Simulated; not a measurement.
Results of a calculation; reference values are marked as such.
Problem. Level of theory: scalar-relativistic Kohn-Sham, LB94 model potential, spin-polarised, spherical densities, finite nucleus; open shells are filled with parallel spins first (spin-orbit coupling, left out, can overturn this in heavy ions); Fermi nuclear charge, rms radius of each element as measured or else 0.836 A^(1/3) + 0.57 fm (a radial shooting solver on a logarithmic mesh with Libxc functionals). Response by self-consistent Sternheimer equations with the Hartree and adiabatic LDA kernel, the relativistic mass of each level held fixed and spin-orbit coupling left out. For heavy and open-shell atoms this level of theory can miss by tens of per cent. Estimate the static dipole polarisabilities of No+ ([Rn] 5f14 7s1) and I+ ([Kr] 4d10 5s2 5p4) and the C6 coefficients of the three pairs.

Solution. alpha = 33.02 and 19.58 bohr^3; C6 = 259.7 (No+-No+), 203.5 (No+-I+), 166.7 (I+-I+) hartree bohr^6.

Run times: of two timed runs behind this, the shorter needed 2.2 s of wall time and the longer 4.1 s, on one thread (processor not recorded).
